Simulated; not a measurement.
`[Li-]1[O]C=CC=[O+]1` + `[OH][Ga]([Cl])[Cl]` → `[Cl][Ga-]1([Cl])[O]C=CC=[O+]1` + `[Li][OH]`  (substitution at a C–O bond)

Computed with an electronic-structure code on PBE0-D4/def2-TZVP structures; ΔE is electronic, products minus reactants. CCSD(T)/CBS adds triple-zeta CCSD(T) − MP2 to the extrapolated MP2 energy (def2 sets, frozen cores). Functionals use def2-TZVPP. For Ga, Li outer-core shells are correlated without core-valence functions, which leaves a few kJ/mol of doubt a bond. Scalar relativity is left out up to krypton. One conformer a species, not always the lowest.

`[Li-]1[O]C=CC=[O+]1`:

Cartesian coordinates in Å:
```
Li 1.554 -0.610 -1.375
O 1.297 1.042 -0.758
C 0.336 1.198 0.036
C -0.554 0.217 0.489
C -0.507 -1.130 0.116
O 0.314 -1.674 -0.665
H 0.170 2.217 0.421
H -1.332 0.523 1.177
H -1.278 -1.782 0.559
```

`[OH][Ga]([Cl])[Cl]`:

Z-matrix (Å, degrees):
```
Ga
O 1 1.765
Cl 1 2.123 2 120.6
Cl 1 2.109 2 118.8 3 -180.0
H 2 0.961 1 112.9 3 -0.1
```

`[Cl][Ga-]1([Cl])[O]C=CC=[O+]1`:

Cartesian coordinates in Å:
```
Cl 1.006 3.194 0.267
Ga 0.574 1.264 1.064
Cl 0.830 0.851 3.140
O 1.493 -0.059 0.041
C 0.898 -0.910 -0.686
C -0.472 -1.039 -0.874
C -1.410 -0.218 -0.264
O -1.183 0.743 0.531
H 1.558 -1.606 -1.213
H -0.826 -1.821 -1.531
H -2.468 -0.399 -0.476
```

`[Li][OH]`:

Cartesian coordinates in Å:
```
Li 0.384 -1.288 0.230
O -0.058 0.196 -0.035
H -0.325 1.092 -0.195
```

```csv
level,ΔE (kJ/mol)
RPA@PBE/def2-TZVPP,49.9
SCS-MP2/def2-TZVPP,47.1
```

Question: What does CCSD(T)/CBS give? (Best estimate.)

Answer: Computed: +43.7 kJ/mol. The listed levels differ from it by 6.2, 3.4 kJ/mol.

Largest T1 diagnostic among the species: 0.018.

The D4 term adds −15.0 kJ/mol with B3LYP and −8.7 kJ/mol with PBE0; it sums over pairs of atoms, weighted by their polarisabilities, and B3LYP, whose exchange is more repulsive, gets the larger term. Leaving LDA and LC-ωPBE aside and taking each functional with its dispersion term where it has one, the values, not all of them listed here, spread over 14.6 kJ/mol, from BHLYP-D4 to PBE-D4. LDA lies −19.0 kJ/mol from PBE without D4. In def2-TZVPP, CCSD(T) changes the Hartree–Fock value by −10.7 kJ/mol (the triples alone add −1.7 kJ/mol) and MP2 changes it by −11.4 kJ/mol.

B3LYP here is the variant with VWN-RPA as its local correlation; programs differ in this.

CCSD(T)/CBS has its own doubt, a few kJ/mol and more with outer-core shells, so smaller differences from it don't rank the levels.

Wall times of runs on species here (3 to 11 atoms): LC-wPBE/def2-TZVPP single point (3 runs), 0.71 to 3.9 s each on 2 to 3 threads, plus one NVIDIA H100 GPU for one of the runs; BHLYP-D4/def2-TZVPP single point (4 runs), 0.6 to 7 s each on 2 to 3 threads, plus one NVIDIA H100 GPU for one of the runs; CCSD(T)/def2-TZVPP single point (4 runs), 0.75 s to 2 min each on 2 to 3 threads, plus one NVIDIA H100 GPU for 2 of the runs; PBE0-D4/def2-TZVP vibrational analysis (4 runs), 5.5 s to 3.9 min each on 2 to 3 threads, plus one NVIDIA H100 GPU for one of the runs. The processor was AMD EPYC 7R13 (where recorded). Some hosts and some GPUs were shared, and the program was a development build.
